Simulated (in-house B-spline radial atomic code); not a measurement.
# Cf3+: [Rn] 5f9

All numbers are computed (Dirac-Kohn-Sham PBE0, spherical fractional occupations; Fermi nucleus of rms radius 5.84348 fm) with a B-spline radial code for spherical atoms, not measured.

Effective charges: Z_r = [3n² - l(l+1)]/(2<r>) from the radius, Z_e = n√(-2ε) from the energy, and Slater's rules. Values are occupation-weighted means over j. An effective charge above Z reflects the relativistic contraction of the inner shells.

```tsv
shell	electrons	ε (eV)	<r> (bohr)	Z_r	Z_e	Slater
1s	2	-135350	0.0124	120.94	99.74	97.70
2s	2	-25981	0.05116	117.28	87.40	93.85
2p	6	-21619	0.0484	103.31	79.72	93.85
3s	2	-6734.2	0.1336	101.06	66.74	86.75
3p	6	-5515.2	0.1382	90.47	60.40	86.75
3d	10	-4337.1	0.1278	82.13	53.56	76.85
4s	2	-1811.5	0.2887	83.14	46.16	70.25
4p	6	-1406.2	0.311	73.95	40.66	70.25
4d	10	-969.04	0.3246	64.70	33.76	58.85
4f	14	-553.61	0.316	56.97	25.52	47.45
5s	2	-439.87	0.591	63.45	28.43	40.35
5p	6	-308.22	0.6628	55.07	23.80	40.35
5d	10	-161.24	0.7738	44.58	17.21	26.85
6s	2	-87.636	1.294	41.72	15.23	12.60
6p	6	-54.835	1.583	33.49	12.05	12.60
5f	9	-33.156	1.13	27.87	7.81	17.20
```

The least bound orbital is 5f7/2 at -32.41 eV, while the most diffuse is 6p3/2 (<r> = 1.661 bohr against 1.144 bohr): energy order and size order differ.

Spin-orbit splittings of the orbital energies (j = l + 1/2 above j = l - 1/2 when positive): 2p 5267 eV, 3p 1237 eV, 3d 240.8 eV, 4p 333.6 eV, 4d 59.97 eV, 4f 16.38 eV, 5p 84.65 eV, 5d 12.72 eV, 6p 14.3 eV, 5f 1.734 eV.

For the 1s electron the small component carries 14.8 % of the norm, the zero-frequency Breit interaction raises the level by 639.6 eV, self-energy by 455.6 eV, and vacuum polarisation lowers it by 125.3 eV.

Caution: exact exchange at fractional occupations of open shells leaves self-interaction of up to several eV.

The run behind this took 2.8 s (wall time) on one thread (processor not recorded).
